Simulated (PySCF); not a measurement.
PySCF input (HF/def2-TZVPD):

```python
from pyscf import gto, scf, dft

mol = gto.M(
    atom='''
    K    -0.00000000   -0.00000000   -0.96563690
    F     0.00000000    0.00000000    2.03856679
    ''',
    basis='def2-tzvpd',
    charge=1,
    spin=1,
    symmetry='C2v',
    verbose=4,
)

mf = scf.UHF(mol).density_fit(auxbasis='def2-universal-jkfit')
mf.conv_tol = 1e-9
mf.max_cycle = 100
mf.max_memory = 1500
mf.kernel()
if not mf.converged:
    mf = mf.newton()
    mf.kernel(mf.make_rdm1())
mf.analyze()
```

Output:

```
PySCF version 2.14.0

[INPUT] verbose = 4
[INPUT] num. atoms = 2
[INPUT] num. electrons = 27
[INPUT] charge = 1
[INPUT] spin (= nelec alpha-beta = 2S) = 1
[INPUT] symmetry C2v subgroup None
[INPUT] Mole.unit = angstrom
[INPUT] Symbol           X                Y                Z      unit          X                Y                Z       unit  Magmom
[INPUT]  1 K      0.000000000000   0.000000000000  -0.965636900000 AA    0.000000000000   0.000000000000  -1.824789276774 Bohr   0.0
[INPUT]  2 F      0.000000000000   0.000000000000   2.038566790000 AA    0.000000000000   0.000000000000   3.852332919734 Bohr   0.0

nuclear repulsion = 30.1208947211299
point group symmetry = Coov, use subgroup C2v
symmetry origin: [0.00000000e+00 0.00000000e+00 6.74902166e-10]
symmetry axis x: [1. 0. 0.]
symmetry axis y: [0. 1. 0.]
symmetry axis z: [0. 0. 1.]
num. orbitals of irrep A1 = 35
num. orbitals of irrep A2 = 7
num. orbitals of irrep B1 = 17
num. orbitals of irrep B2 = 17
number of shells = 28
number of NR pGTOs = 123
number of NR cGTOs = 76
basis = def2-tzvpd
ecp = {}

******** <class 'pyscf.df.df_jk.DFSymAdaptedUHF'> ********
method = DFSymAdaptedUHF
initial guess = minao
damping factor = 0
level_shift factor = 0
DIIS = <class 'pyscf.scf.diis.CDIIS'>
diis_start_cycle = 1
diis_space = 8
diis_damp = 0
SCF conv_tol = 1e-09
SCF conv_tol_grad = None
SCF max_cycles = 100
direct_scf = False
number electrons alpha = 14  beta = 13
Freeze 0 electrons in irreps []
    27 free electrons in irreps A1 A2 B1 B2
Set gradient conv threshold to 3.16228e-05
******** <class 'pyscf.df.df.DF'> ********
auxbasis = def2-universal-jkfit
init E= -698.173212575438
alpha HOMO (B1) = -0.627039280434115  LUMO (A1) = -0.0562256053482741
beta  HOMO (B1) = -0.627039280434115  LUMO (B1) = -0.627039280434115

WARN: HOMO -0.627039280434115 >= LUMO -0.627039280434115

WARN: alpha-B1 HOMO -0.627039280434115 > system LUMO -0.627039280434115

WARN: alpha-B2 HOMO -0.627039280434115 > system LUMO -0.627039280434115

WARN: beta-B1 HOMO -0.627039280434115 > system LUMO -0.627039280434115

[...]
beta  HOMO (B1) = -0.856231593311588  LUMO (A1) = -0.140308340905263
  HOMO = -0.856231593312  LUMO = -0.140631448653  gap/eV = 19.47247
Extra cycle  E= -698.420775315193  delta_E= -2.16e-12  |g|= 8.98e-07  |ddm|= 1.54e-06
converged SCF energy = -698.420775315193  <S^2> = 0.75404152  2S+1 = 2.0040374
**** SCF Summaries ****
Total Energy =                        -698.420775315192714
Nuclear Repulsion Energy =              30.120894721129918
One-electron Energy =                -1017.708817489148259
Two-electron Energy =                  289.167147452825589
Two-electron Coulomb Energy =          331.793736252335464
DFT Exchange-Correlation Energy =      -42.626588799509875
HOMO-LUMO gap [eV] =                    19.472471772278375
Wave-function symmetry = B2
alpha occupancy for each irrep:     A1   A2   B1   B2
                                     8    0    3    3
beta  occupancy for each irrep:     A1   A2   B1   B2
                                     8    0    3    2
**** MO energy ****
alpha MO #1 (A1 #1), energy= -133.744847680192 occ= 1
alpha MO #2 (A1 #2), energy= -26.5861729756943 occ= 1
alpha MO #3 (A1 #3), energy= -14.7013653723485 occ= 1
alpha MO #4 (B2 #1), energy= -11.7313144671279 occ= 1
alpha MO #5 (B1 #1), energy= -11.7313059461034 occ= 1
alpha MO #6 (A1 #4), energy= -11.731225249594 occ= 1
alpha MO #7 (A1 #5), energy= -1.95852993065851 occ= 1
alpha MO #8 (A1 #6), energy= -1.85001801346122 occ= 1
alpha MO #9 (B2 #2), energy= -1.16566088006066 occ= 1
alpha MO #10 (B1 #2), energy= -1.16550244217894 occ= 1
alpha MO #11 (A1 #7), energy= -1.16537232790234 occ= 1
alpha MO #12 (B2 #3), energy= -1.02197381210264 occ= 1
alpha MO #13 (A1 #8), energy= -0.910841969510351 occ= 1
alpha MO #14 (B1 #3), energy= -0.90831616079242 occ= 1
alpha MO #15 (A1 #9), energy= -0.14063144865279 occ= 0
alpha MO #16 (B2 #4), energy= -0.0942039424203944 occ= 0
alpha MO #17 (B1 #4), energy= -0.0932216848924643 occ= 0
alpha MO #18 (A1 #10), energy= -0.0858367883995057 occ= 0
alpha MO #19 (A1 #11), energy= -0.0434388644461753 occ= 0
alpha MO #20 (A1 #12), energy= -0.0201386016939291 occ= 0
alpha MO #21 (A2 #1), energy= -0.020124145500582 occ= 0
alpha MO #22 (B2 #5), energy= -0.019619089290464 occ= 0
alpha MO #23 (B1 #5), energy= -0.0180263893191554 occ= 0
alpha MO #24 (B2 #6), energy= -0.0177826488228057 occ= 0
alpha MO #25 (A1 #13), energy= -0.0174467240259363 occ= 0
alpha MO #26 (B1 #6), energy= -0.0152883455807704 occ= 0
alpha MO #27 (A1 #14), energy= 0.000235308031983322 occ= 0
alpha MO #28 (B2 #7), energy= 0.0663217329340835 occ= 0
alpha MO #29 (A1 #15), energy= 0.0690262796745955 occ= 0
alpha MO #30 (B1 #7), energy= 0.0721076131607923 occ= 0
alpha MO #31 (A1 #16), energy= 0.195304654109413 occ= 0
alpha MO #32 (A1 #17), energy= 0.203910166943931 occ= 0
alpha MO #33 (A2 #2), energy= 0.203910394979799 occ= 0
alpha MO #34 (B2 #8), energy= 0.207651304700811 occ= 0
alpha MO #35 (B1 #8), energy= 0.208587753082838 occ= 0
alpha MO #36 (A1 #18), energy= 0.242552237186737 occ= 0
alpha MO #37 (A1 #19), energy= 0.43148058274712 occ= 0
alpha MO #38 (A2 #3), energy= 0.435171375509359 occ= 0
alpha MO #39 (A1 #20), energy= 0.441721054823401 occ= 0
alpha MO #40 (B2 #9), energy= 0.475320803681671 occ= 0
alpha MO #41 (B1 #9), energy= 0.489072245063619 occ= 0
alpha MO #42 (B2 #10), energy= 0.658527197333516 occ= 0
alpha MO #43 (B1 #10), energy= 0.659607877233183 occ= 0
alpha MO #44 (B2 #11), energy= 0.671873583508232 occ= 0
alpha MO #45 (A1 #21), energy= 0.679289205483897 occ= 0
alpha MO #46 (B1 #11), energy= 0.708644193513198 occ= 0
alpha MO #47 (A1 #22), energy= 0.840450180661897 occ= 0
alpha MO #48 (A1 #23), energy= 1.01713752419451 occ= 0
alpha MO #49 (A1 #24), energy= 1.07442780258445 occ= 0
alpha MO #50 (A2 #4), energy= 1.19544614663033 occ= 0
alpha MO #51 (A1 #25), energy= 1.19544619487156 occ= 0
alpha MO #52 (B2 #12), energy= 1.21395260047608 occ= 0
alpha MO #53 (B1 #12), energy= 1.21473366509278 occ= 0
alpha MO #54 (A1 #26), energy= 1.29246974533783 occ= 0
alpha MO #55 (A1 #27), energy= 2.26146169145025 occ= 0
alpha MO #56 (A2 #5), energy= 2.26825312189866 occ= 0
alpha MO #57 (B2 #13), energy= 2.295803257124 occ= 0
alpha MO #58 (B1 #13), energy= 2.35105964676537 occ= 0
alpha MO #59 (A1 #28), energy= 2.39380695310682 occ= 0
alpha MO #60 (B2 #14), energy= 3.4289228781503 occ= 0
alpha MO #61 (B1 #14), energy= 3.50927325473608 occ= 0
alpha MO #62 (A1 #29), energy= 3.56155410848499 occ= 0
alpha MO #63 (A1 #30), energy= 4.21012798888459 occ= 0
alpha MO #64 (B2 #15), energy= 7.08340998344743 occ= 0
alpha MO #65 (A1 #31), energy= 7.09347236156023 occ= 0
alpha MO #66 (B1 #15), energy= 7.09532558447447 occ= 0
alpha MO #67 (A2 #6), energy= 7.12638624052835 occ= 0
alpha MO #68 (B2 #16), energy= 7.12654310689946 occ= 0
alpha MO #69 (B1 #16), energy= 7.18109937401514 occ= 0
alpha MO #70 (A1 #32), energy= 7.1820535789897 occ= 0
alpha MO #71 (A1 #33), energy= 8.70912858356193 occ= 0
alpha MO #72 (A2 #7), energy= 8.72603352061321 occ= 0
alpha MO #73 (B2 #17), energy= 8.74348832787239 occ= 0
alpha MO #74 (B1 #17), energy= 8.82237363711224 occ= 0
alpha MO #75 (A1 #34), energy= 8.84289820434262 occ= 0
alpha MO #76 (A1 #35), energy= 58.4235403305535 occ= 0
beta  MO #1 (A1 #1), energy= -133.744854242574 occ= 1
beta  MO #2 (A1 #2), energy= -26.5373426415074 occ= 1
beta  MO #3 (A1 #3), energy= -14.7013732629732 occ= 1
beta  MO #4 (B2 #1), energy= -11.7313166602813 occ= 1
beta  MO #5 (B1 #1), energy= -11.7313105394275 occ= 1
beta  MO #6 (A1 #4), energy= -11.7312446959099 occ= 1
beta  MO #7 (A1 #5), energy= -1.95855671531921 occ= 1
beta  MO #8 (A1 #6), energy= -1.65463262984282 occ= 1
beta  MO #9 (B2 #2), energy= -1.16565477880805 occ= 1
beta  MO #10 (B1 #2), energy= -1.16551895173585 occ= 1
beta  MO #11 (A1 #7), energy= -1.16538958542925 occ= 1
beta  MO #12 (A1 #8), energy= -0.858647995291847 occ= 1
beta  MO #13 (B1 #3), energy= -0.856231593311588 occ= 1
beta  MO #14 (A1 #9), energy= -0.140308340905263 occ= 0
beta  MO #15 (B2 #3), energy= -0.139007632184724 occ= 0
beta  MO #16 (B1 #4), energy= -0.0931456797610171 occ= 0
beta  MO #17 (B2 #4), energy= -0.088694274447036 occ= 0
beta  MO #18 (A1 #10), energy= -0.0852264902948077 occ= 0
beta  MO #19 (A1 #11), energy= -0.0433253896012776 occ= 0
beta  MO #20 (A1 #12), energy= -0.0201111434434736 occ= 0
beta  MO #21 (A2 #1), energy= -0.0201000650866545 occ= 0
beta  MO #22 (B2 #5), energy= -0.0181457366783633 occ= 0
beta  MO #23 (B1 #5), energy= -0.0179675432797039 occ= 0
beta  MO #24 (A1 #13), energy= -0.0172711106555548 occ= 0
beta  MO #25 (B1 #6), energy= -0.0148101574266386 occ= 0
beta  MO #26 (B2 #6), energy= -0.000429590232954524 occ= 0
[...]
```
